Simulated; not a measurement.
`[CH3][Al]([NH2])[AlH2]` + H₂O → `[CH3][Al]([NH2])[OH]` + `[AlH3]` at 298.15 K and 1 bar (formal hydrolysis of the Al–Al bond).

Calculated with an electronic-structure code (gas phase, PBE0-D4/def2-TZVP geometries, no zero-point term in ΔE). CCSD(T)/CBS is the MP2 limit (def2-TZVPP, def2-QZVPP) plus CCSD(T) − MP2 in def2-TZVPP, frozen cores. This one scheme is used for every species. One conformer a species, not always the lowest.

```json
{"species": "`[CH3][Al]([NH2])[AlH2]`", "CCSD(T)/CBS energy (Eh)": "-581.02251", "H − E (kJ/mol)": "221.2", "S (J/(mol·K))": "386.7"}
{"species": "H₂O", "CCSD(T)/CBS energy (Eh)": "-76.37941", "H − E (kJ/mol)": "66.4", "S (J/(mol·K))": "188.7"}
{"species": "`[CH3][Al]([NH2])[OH]`", "CCSD(T)/CBS energy (Eh)": "-413.67161", "H − E (kJ/mol)": "218.3", "S (J/(mol·K))": "345.6"}
{"species": "`[AlH3]`", "CCSD(T)/CBS energy (Eh)": "-243.78045", "H − E (kJ/mol)": "58.9", "S (J/(mol·K))": "207.5"}
```

H − E and S are ideal-gas, rigid-rotor, harmonic terms from PBE0-D4/def2-TZVP, for one conformer and one mirror image of each species. 1 Eh = 2625.50 kJ/mol, R = 8.31446 J/(mol·K).

By hand: ΔE, ΔH, ΔS and ΔG.

ΔE = (-413.67161) + (-243.78045) − (-581.02251) − (-76.37941) = -0.05014 Eh = -131.6 kJ/mol. Δ(H − E) = 218.3 + 58.9 − 221.2 − 66.4 = -10.4, so ΔH = -142.0 kJ/mol. ΔS = 345.6 + 207.5 − 386.7 − 188.7 = -22.3 J/(mol·K). ΔG = -142.0 − 298.15 × (-22.3)/1000 = -135.4 kJ/mol.

By hand: the equilibrium constant, and the temperature at which ΔG would vanish if ΔH and ΔS stayed fixed.

log₁₀ K = −ΔG/(RT ln 10) = 23.7. ΔG = 0 at ΔH/ΔS = 6368 K, far beyond where these terms or the molecules hold.

ΔH outweighs TΔS. A doubt of 5 kJ/mol in ΔE shifts log₁₀ K by 0.9 here. Other conformers and mirror images would add mixing entropy, several J/(mol·K) or more a flexible species. Modes under 60 cm⁻¹, often nearly free rotors, make the harmonic entropy too high. These are equilibria of isolated gas molecules and say nothing of rates. Largest T1 diagnostic: 0.011 (customary marks: 0.02 for closed shells, 0.045 for open ones).

Wall times of runs on species here (3 to 11 atoms): PBE0-D4/def2-TZVPP single point (4 runs), 0.2 to 3.5 s each; CCSD(T)/def2-QZVPP single point (2 runs), 1.4 to 4.9 s each; PBE0-D4/def2-TZVP relaxation (4 runs), 0.8 to 41 s each; MP2/def2-QZVPP single point (2 runs), 17 to 25 s each; CCSD(T)/def2-TZVPP single point (4 runs), 0.3 s to 6.6 min each; PBE0-D4/def2-TZVP vibrational analysis (4 runs), 0.8 s to 2.6 min each. They ran on 2 threads of Arm Neoverse V2 (where recorded). Some hosts were shared, and the program was a development build.
